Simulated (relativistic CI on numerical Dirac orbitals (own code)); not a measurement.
Computed by Dirac-Coulomb-Breit CI, separate exchange-only KLI orbitals for each configuration, model QED, unscaled Slater integrals (own radial code, finite nucleus).

Configuration list (outside the closed core [Ar] 3d10): 4s²4p², 4s²4p4d, 4s4p³, 4s²4d², 4s²4p4f, 4p⁴, 4s4p²4d, 4s²4f², 4s4p²4f, 4p²4d², 4s²4d4f, 4s4p4d², 4p²4f², 4p³4d, 4s4p4d4f, 4p³4f, 4s²4d5s, 4s4p4f², 4s²4p5s, 4p²4d4f, 4s²4f5s, 4s²4p5p, 4s4p4d5s, 4p³5s, 4s²4p5d, 4s4p²5s, 4s4p4f5s, 4s²4p5f, 4s²4p5g, 4p²4d5s, 4s²5s², 4s4p²5p, 4p²4f5s, 4s4p²5d, 4s²4p6s, 4s4p²5f. Levels of other configurations are missing.

At this charge energies of transitions that change n are usually good to better than 1 %, and those within a shell (Δn = 0) to a few per cent.

Outline of the computed level scheme of Ds LXXIX. Lowest level of each configuration: 4s²4p² ³P0 at 0.00 eV; 4s4p³ ³P°2 at 1054.93 eV; 4s²4p4d ³F°2 at 1136.77 eV; 4s4p²4d ³D1 at 1344.31 eV; 4s²4p4f ³G3 at 1612.41 eV; 4s4p²4f ³F°2 at 1820.83 eV; 4p⁴ ³P2 at 2140.84 eV.

Some strong electric-dipole decays among the lowest 45 levels: 4s²4p4d ³D°1 → 4s²4p² ³P0 (5.1e+13 s⁻¹); 4s²4p4d ³P°0 → 4s²4p² ³P1 (3.6e+13 s⁻¹); 4s²4p4d ³P°1 → 4s²4p² ³P1 (3.4e+13 s⁻¹); 4s²4p4d ³F°3 → 4s²4p² ¹D2 (2.9e+13 s⁻¹); 4s²4p4d ³D°2 → 4s²4p² ¹D2 (2.8e+13 s⁻¹); 4s4p³ ¹D°2 → 4s²4p² ¹D2 (2.7e+13 s⁻¹); 4s4p³ ³S°1 → 4s²4p² ¹D2 (2.4e+13 s⁻¹); 4p⁴ ¹S0 → 4s4p³ ¹P°1 (2.0e+13 s⁻¹).

LS names give the leading component of a level, which can be under half, so a name can repeat, a term be missing and a line seem to break the LS rules.

Cost: the calculation behind this took 3.3 s of wall time on one thread (processor not recorded).
